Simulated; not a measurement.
Reactions of `C[S][Zn][S]C`.

Gas-phase electronic energies from the program, PBE0-D4/def2-TZVP geometries. CCSD(T)/CBS is the MP2 limit (def2-TZVPP, def2-QZVPP) plus CCSD(T) − MP2 in def2-TZVPP, frozen cores. This one scheme is used for every species. Functionals use def2-TZVPP. def2 core potentials past Kr. For Ge, In outer-core shells are correlated without core-valence functions, which leaves a few kJ/mol of doubt a bond. Scalar relativity is left out up to krypton. Each species was taken in one conformer, which may not be the lowest.

```tsv
reaction	ωB97M-V (kJ/mol)	CCSD/CBS(def2) (kJ/mol)
`C[S][Zn][S]C` + `N[SiH](O)F` → `CO[SiH](N)F` + `C[S][Zn][SH]`	28	30
`C[S][Zn][S]C` + `SB(Cl)Cl` → `CSB(Cl)Cl` + `C[S][Zn][SH]`	-24	-24
`C[S][Zn][S]C` + `O[Si]1(Cl)CO1` → `CO[Si]1(Cl)CO1` + `C[S][Zn][SH]`	27	28
`C[S][Zn][S]C` + `Cl[SiH2][GeH3]` → `C[S][Zn][Cl]` + `CS[SiH2][GeH3]`	-16	-19
`C[S][Zn][S]C` + `[OH][In]([F])[F]` → `C[O][In]([F])[F]` + `C[S][Zn][SH]`	36	36
```

(1) Give the CCSD(T)/CBS values in the same order. (Best estimate.)

Largest T1 diagnostic: 0.018, for `[OH][In]([F])[F]`.

Answers

(1) The calculation gave: 32, -24, 30, -18, 38 kJ/mol.

Wall-clock times of runs on species here: PBE0-D4/def2-TZVP vibrational analysis (12 runs), 32 s to 2.9 min each. They ran on 2 to 4 threads of various AMD EPYC, Arm Neoverse and Intel Xeon processors (where recorded), plus one NVIDIA H100 GPU for one of the runs. Some shared hosts and GPUs; development build.
